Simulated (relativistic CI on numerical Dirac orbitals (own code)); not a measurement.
## Inner-shell lines of Cn XCVI

These numbers are calculated, not measured: Dirac-Coulomb-Breit CI, KLI orbitals optimised for each configuration, a model potential for QED, valence Slater integrals scaled by 0.9 (own radial code, finite nucleus).

Configuration list (outside the closed core 1s2 2p6): 2s2 3s2 3p5, 2s 3s2 3p6, 2s 3s2 3p5 4p, 2s2 3s 3p6, 2s 3s 3p6 4p. Levels of other configurations are missing.

The table holds the strongest lines. The upper levels have an inner-shell vacancy. Auger decay, open to those above the ionisation limit, is not computed, and radiative decays to configurations outside the model are missing too. Absolute energies can be off by a few tenths of a per cent, and at this charge the scaling can make term splittings too narrow, so close lines can change order. LS names give the leading component, which can be well under half, for lower levels too. Brackets number the levels in order of energy.

| E (eV) | Upper | Lower | A (s⁻¹) | gA (s⁻¹) |
| --- | --- | --- | --- | --- |
| 29963.8 | 2s 3s2 3p6 2S_1/2 [4] | 2s2 3s2 3p5 2P°_1/2 [2] | 5.09e+15 | 1.02e+16 |
| 32912.9 | 2s 3s2 3p6 2S_1/2 [4] | 2s2 3s2 3p5 2P°_3/2 [1] | 2.40e+15 | 4.80e+15 |
| 38877.0 | 2s 3s 3p6 4p 4P°_3/2 [19] | 2s2 3s 3p6 2S_1/2 [3] | 1.14e+15 | 4.56e+15 |
| 38880.1 | 2s 3s2 3p5 4p 4P_3/2 [5] | 2s2 3s2 3p5 2P°_3/2 [1] | 5.92e+14 | 2.37e+15 |
| 38880.2 | 2s 3s2 3p5 4p 2D_5/2 [6] | 2s2 3s2 3p5 2P°_3/2 [1] | 1.19e+15 | 7.13e+15 |
| 38891.9 | 2s 3s2 3p5 4p 2P_1/2 [7] | 2s2 3s2 3p5 2P°_3/2 [1] | 1.21e+15 | 2.42e+15 |
| 38894.9 | 2s 3s2 3p5 4p 2D_3/2 [8] | 2s2 3s2 3p5 2P°_3/2 [1] | 5.98e+14 | 2.39e+15 |
| 38926.6 | 2s 3s2 3p5 4p 2D_3/2 [16] | 2s2 3s2 3p5 2P°_1/2 [2] | 1.19e+15 | 4.78e+15 |
| 38951.4 | 2s 3s 3p6 4p 2P°_1/2 [21] | 2s2 3s 3p6 2S_1/2 [3] | 9.15e+14 | 1.83e+15 |
| 38964.1 | 2s 3s2 3p5 4p 4P_1/2 [18] | 2s2 3s2 3p5 2P°_1/2 [2] | 1.03e+15 | 2.05e+15 |
| 40045.9 | 2s 3s2 3p5 4p 2P_3/2 [10] | 2s2 3s2 3p5 2P°_3/2 [1] | 3.63e+14 | 1.45e+15 |
| 40050.2 | 2s 3s 3p6 4p 2P°_3/2 [27] | 2s2 3s 3p6 2S_1/2 [3] | 5.13e+14 | 2.05e+15 |
| 40052.3 | 2s 3s2 3p5 4p 4P_5/2 [11] | 2s2 3s2 3p5 2P°_3/2 [1] | 4.84e+14 | 2.90e+15 |
| 40052.9 | 2s 3s2 3p5 4p 2P_1/2 [12] | 2s2 3s2 3p5 2P°_3/2 [1] | 5.78e+14 | 1.16e+15 |
| 40054.6 | 2s 3s 3p6 4p 2P°_1/2 [28] | 2s2 3s 3p6 2S_1/2 [3] | 7.85e+14 | 1.57e+15 |
| 40059.3 | 2s 3s2 3p5 4p 2D_5/2 [13] | 2s2 3s2 3p5 2P°_3/2 [1] | 3.13e+14 | 1.88e+15 |
| 40066.0 | 2s 3s2 3p5 4p 2P_3/2 [14] | 2s2 3s2 3p5 2P°_3/2 [1] | 4.42e+14 | 1.77e+15 |
| 40100.7 | 2s 3s2 3p5 4p 2P_1/2 [24] | 2s2 3s2 3p5 2P°_1/2 [2] | 8.03e+14 | 1.61e+15 |
| 40107.4 | 2s 3s2 3p5 4p 2D_3/2 [25] | 2s2 3s2 3p5 2P°_1/2 [2] | 5.72e+14 | 2.29e+15 |
| 40121.3 | 2s 3s 3p6 4p 2P°_3/2 [29] | 2s2 3s 3p6 2S_1/2 [3] | 2.86e+14 | 1.14e+15 |

Cost: the run behind this took 0.15 s of wall time on one thread (processor not recorded).
